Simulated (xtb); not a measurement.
C3H7, charge +1, singlet, geometry from GFN2-xTB (a state made from the parent by changing its charge); GFN1-xTB run with xtb 6.7.1.

xtb was given this input:
```
$ xtb mol.xyz --gfn 1 --chrg 1 --ohess --json

# file mol.xyz
10

C      1.24701992     0.22197963     0.19072894
C      0.03215475    -0.27921982    -0.35640899
C     -1.27506950     0.02159251     0.12017772
H      1.91425546    -0.61745011     0.44033137
H      1.12260656     0.88662236     1.04259355
H      1.83835994     0.70493350    -0.60250462
H      0.10928443    -0.94898519    -1.21132822
H     -1.81431902    -0.91369587     0.33603075
H     -1.89021454     0.40868774    -0.70680523
H     -1.30460378     0.69377365     0.97469641
```

What the program printed (banner, timings and long lists left out):

```
   ID    Z sym.   atoms
    1    6 C      1-3
    2    1 H      4-10

           -------------------------------------------------
          |                Calculation Setup                |
           -------------------------------------------------

           -------------------------------------------------
          |                 G F N 1 - x T B                 |
           -------------------------------------------------

          ...................................................
          :                      SETUP                      :
          :.................................................:
          :  # basis functions                  26          :
          :  # atomic orbitals                  26          :
          :  # shells                           20          :
          :  # electrons                        18          :
          :  # halogen bonds                     0          :
          :  max. iterations                   250          :
          :  Hamiltonian                  GFN1-xTB          :
          :  restarted?                      false          :
          :  GBSA solvation                  false          :
          :  PC potential                    false          :
          :  electronic temp.          300.0000000     K    :
          :  accuracy                    1.0000000          :
          :  -> integral cutoff          0.2500000E+02      :
          :  -> integral neglect         0.1000000E-07      :
          :  -> SCF convergence          0.1000000E-05 Eh   :
          :  -> wf. convergence          0.2000000E-04 e    :
          :  Broyden damping             0.4000000          :
          :  net charge                          1          :
          :  unpaired electrons                  0          :
          ...................................................

 iter      E             dE          RMSdq      gap      omega  full diag
   1     -9.6845300 -0.968453E+01  0.733E+00    4.45       0.0  T
   2     -9.7380937 -0.535636E-01  0.439E+00    3.52       1.0  T
   3     -9.7382047 -0.111004E-03  0.119E+00    3.63       1.0  T
   4     -9.7389287 -0.724085E-03  0.105E-01    3.51       1.0  T
   5     -9.7389782 -0.494523E-04  0.293E-02    3.54       1.1  T
   6     -9.7389843 -0.610104E-05  0.114E-02    3.53       2.8  T
   7     -9.7389855 -0.115919E-05  0.111E-03    3.54      28.5  T
   8     -9.7389855 -0.986875E-08  0.383E-04    3.54      82.5  T
   9     -9.7389855 -0.106124E-08  0.117E-04    3.54     269.8  T
  10     -9.7389855 -0.992504E-10  0.573E-07    3.54   55205.7  T

   *** convergence criteria satisfied after 10 iterations ***

         :::::::::::::::::::::::::::::::::::::::::::::::::::::
         ::                     SUMMARY                     ::
         :::::::::::::::::::::::::::::::::::::::::::::::::::::
         :: total energy              -9.578869262654 Eh    ::
         :: gradient norm              0.013320731821 Eh/a0 ::
         :: HOMO-LUMO gap              3.535344781772 eV    ::
         ::.................................................::
         :: SCC energy                -9.738985469211 Eh    ::
         :: -> electrostatic           0.124030880649 Eh    ::
         :: repulsion energy           0.162360394692 Eh    ::
         :: dispersion energy         -0.002244188136 Eh    ::
         :: halogen bond corr.         0.000000000000 Eh    ::
         :: add. restraining           0.000000000000 Eh    ::
         :: total charge               1.000000000000 e     ::
         :::::::::::::::::::::::::::::::::::::::::::::::::::::

      -----------------------------------------------------------
     |                   =====================                   |
     |                        A N C O P T                        |
     |                   =====================                   |
     |               Approximate Normal Coordinate               |
[...]
 * total energy  :    -9.5788693 Eh     change        0.7105427E-14 Eh
 * total energy  :    -9.5791360 Eh     change       -0.2667377E-03 Eh
 * total energy  :    -9.5791841 Eh     change       -0.4811704E-04 Eh
 * total energy  :    -9.5791854 Eh     change       -0.1261868E-05 Eh
   *** GEOMETRY OPTIMIZATION CONVERGED AFTER 4 ITERATIONS ***
         :: total energy              -9.579185379289 Eh    ::
[...]
 Raman intensities (Ä⁴*amu⁻¹)
   1:  0.00   2:  0.00   3:  0.00   4:  0.00   5:  0.00   6:  0.00   7:  0.00   8:  0.00
   9:  0.00  10:  0.00  11:  0.00  12:  0.00  13:  0.00  14:  0.00  15:  0.00  16:  0.00
  17:  0.00  18:  0.00  19:  0.00  20:  0.00  21:  0.00  22:  0.00  23:  0.00  24:  0.00
  25:  0.00  26:  0.00  27:  0.00  28:  0.00  29:  0.00  30:  0.00
 output can be read by thermo (or use thermo option).
 writing <g98.out> molden fake output.
 recommended (thermochemical) frequency scaling factor: 1.0
           -------------------------------------------------
          |             Thermodynamic Functions             |
           -------------------------------------------------

c2v symmetry found (for desy threshold:  0.10E+00) used in thermo

          ...................................................
          :                      SETUP                      :
          :.................................................:
          :  # frequencies                          23      :
          :  # imaginary freq.                       1      :
          :  linear?                             false      :
          :  only rotor calc.                    false      :
          :  symmetry                              c2v      :
          :  rotational number                       2      :
          :  scaling factor                  1.0000000      :
          :  rotor cutoff                   50.0000000 cm⁻¹ :
          :  imag. cutoff                  -20.0000000 cm⁻¹ :
          :.................................................:

    mode    ω/cm⁻¹     T·S(HO)/kcal·mol⁻¹    T·S(FR)/kcal·mol⁻¹   T·S(vib)
   ------------------------------------------------------------------------
       1    125.04    -0.90070 ( 97.51%)    -0.78414 (  2.49%)    -0.89779
   ------------------------------------------------------------------------

   temp. (K)  partition function   enthalpy   heat capacity  entropy
                                   cal/mol     cal/K/mol   cal/K/mol   J/K/mol
 298.15  VIB   2.95                  937.149      7.863      5.283
         ROT  0.830E+04              888.752      2.981     20.914
         INT  0.245E+05             1825.901     10.844     26.197
         TR   0.274E+27             1481.254      4.968     37.192
         TOT                        3307.1553    15.8123    63.3887   265.2185

       T/K    H(0)-H(T)+PV         H(T)/Eh          T*S/Eh         G(T)/Eh
   ------------------------------------------------------------------------
    298.15    0.527029E-02    0.904204E-01    0.301180E-01    0.603023E-01
   ------------------------------------------------------------------------

         :::::::::::::::::::::::::::::::::::::::::::::::::::::
         ::                  THERMODYNAMIC                  ::
         :::::::::::::::::::::::::::::::::::::::::::::::::::::
         :: total free energy          -9.518883039631 Eh   ::
         ::.................................................::
         :: total energy               -9.579185379289 Eh   ::
         :: zero point energy           0.085150085554 Eh   ::
         :: G(RRHO) w/o ZPVE           -0.024847745896 Eh   ::
         :: G(RRHO) contrib.            0.060302339658 Eh   ::
         :::::::::::::::::::::::::::::::::::::::::::::::::::::
imag cut-off (cm-1) :    5.00
 found            1  significant imaginary frequency
 writing imag mode distorted coords to xtbhess.xyz
 for further optimization.

optimized geometry written to: xtbopt.xyz

           -------------------------------------------------
          | TOTAL ENERGY               -9.579185379289 Eh   |
          | TOTAL ENTHALPY             -9.488765006327 Eh   |
          | TOTAL FREE ENERGY          -9.518883039631 Eh   |
          | GRADIENT NORM               0.000186643008 Eh/α |
          | HOMO-LUMO GAP               3.489183955169 eV   |
           -------------------------------------------------

normal termination of xtb
```
